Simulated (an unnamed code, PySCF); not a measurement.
C₂H₃ClF₂Si. Atoms are numbered in the order given.

```xyz
9

F      2.0586    -1.5975    -0.3622
Si     1.0660    -0.3184    -0.1629
F      1.1541     0.5588    -1.5337
C     -0.6435    -1.0092     0.0795
C     -1.7048    -0.2976     0.5024
Cl    -1.6353     1.4077     0.8431
H      1.5796     0.5167     0.9583
H     -0.8170    -2.0837    -0.1076
H     -2.7105    -0.7166     0.6699
```
Charge 0, spin multiplicity 1.

Geometry optimised at PBE-D3(BJ)/def2-SVP. The structure was generated by enumeration; whether it is a known compound was not checked. Other conformers were not sampled.

Vertical ionisation energy (IE) and electron affinity (EA) in eV. Rows of orbital energies are one-electron estimates. Where ΔSCF, EOM or ADC give a negative EA the extra electron is unbound and the value depends on the basis.

```json
[
 {"level": "−ε(HOMO), −ε(LUMO), M06-2X/def2-TZVP (PySCF)", "IE": "9.41", "EA": "0.71"},
 {"level": "−ε(HOMO), −ε(LUMO), PBE/def2-TZVP (PySCF)", "IE": "7.02", "EA": "2.50"},
 {"level": "ΔSCF, PBE0/def2-SVPD (unnamed code), final states of multiplicity 2 and 2", "IE": "10.45", "EA": "-0.19"},
 {"level": "ΔSCF, PBE/def2-SVPD (unnamed code), final states of multiplicity 2 and 2", "IE": "10.28", "EA": "-0.20"}
]
```

### Question
What vertical singlet–triplet gap does ΔSCF give with PBE0/def2-SVPD (unnamed code) and with PBE/def2-SVPD (unnamed code)? (An estimate is asked for; the answer gives what the named calculation found.)

### Answer
3.71 and 3.82 eV (triplet above singlet where positive).
